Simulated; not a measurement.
Stretching the O5–H6 bond in FGaH4O (SMILES O.[F][GaH2]) (multiplicity 1 held, fragments rigid). Energies count from the point at 0.974 Å.
Geometry at that point (charge 0, multiplicity 1):
```json
[
 {"atom": "Ga", "x (Å)": "0.3546", "y (Å)": "-0.4193", "z (Å)": "-0.0457"},
 {"atom": "H", "x (Å)": "0.6278", "y (Å)": "-1.1926", "z (Å)": "1.2783"},
 {"atom": "H", "x (Å)": "1.2666", "y (Å)": "-0.1870", "z (Å)": "-1.2956"},
 {"atom": "F", "x (Å)": "-1.4140", "y (Å)": "-0.2832", "z (Å)": "-0.4327"},
 {"atom": "O", "x (Å)": "0.0384", "y (Å)": "1.6280", "z (Å)": "0.6115"},
 {"atom": "H", "x (Å)": "-0.9085", "y (Å)": "1.5997", "z (Å)": "0.3859"},
 {"atom": "H", "x (Å)": "0.4416", "y (Å)": "2.3020", "z (Å)": "0.0500"}
]
```

Restricted levels (R-, RO-) in cc, def2 and unpolarised 6-31G sets keep to the state of the molecule at rest. U- levels take the lowest unrestricted solution at each point, which mixes spins at long bonds. Active spaces are followed from a long bond inwards. Curves can end on different states.

Cores are frozen in the correlated methods. Filled d and f shells under p-block atoms count as core.

Codes used: unnamed code (Gaussian basis) for Hartree–Fock, density functionals and correlated methods. Values without a source in brackets are computed.

| level | energy at R = 3.116 Å (kJ/mol) |
|---|---|
| R-HF/cc-pVDZ | 891.8 |
| U-HF/cc-pVDZ | 398.0 |
| R-MP2/cc-pVDZ | (withheld) |
| U-CCSD/cc-pVDZ | 521.0 |
| CASSCF(4,3)/cc-pVDZ | (withheld) |
| SC-NEVPT2 on CASSCF(4,3)/cc-pVDZ | 533.6 |
| FIC-NEVPT4(SD) on CASSCF(4,3)/cc-pVDZ | 523.2 |
| FIC-MRCISD on CASSCF(4,3)/cc-pVDZ | 513.9 |
| FIC-MRCISD+Q on CASSCF(4,3)/cc-pVDZ | 521.1 |

### Question
Complete the blanks.

### Answer

- R-MP2/cc-pVDZ, energy at R = 3.116 Å (kJ/mol): 654.6
- CASSCF(4,3)/cc-pVDZ, energy at R = 3.116 Å (kJ/mol): 461.9

Doubts at one or more of the structures used: a restricted determinant that unrestricted orbitals would lower (R-HF/cc-pVDZ, R-MP2/cc-pVDZ); a spin-contaminated determinant (U-HF/cc-pVDZ, U-CCSD/cc-pVDZ); active orbitals that take no part (CASSCF(4,3)/cc-pVDZ, SC-NEVPT2 on CASSCF(4,3)/cc-pVDZ, FIC-NEVPT4(SD) on CASSCF(4,3)/cc-pVDZ, FIC-MRCISD on CASSCF(4,3)/cc-pVDZ, FIC-MRCISD+Q on CASSCF(4,3)/cc-pVDZ).

The program is a quantum-chemistry and plane-wave code.
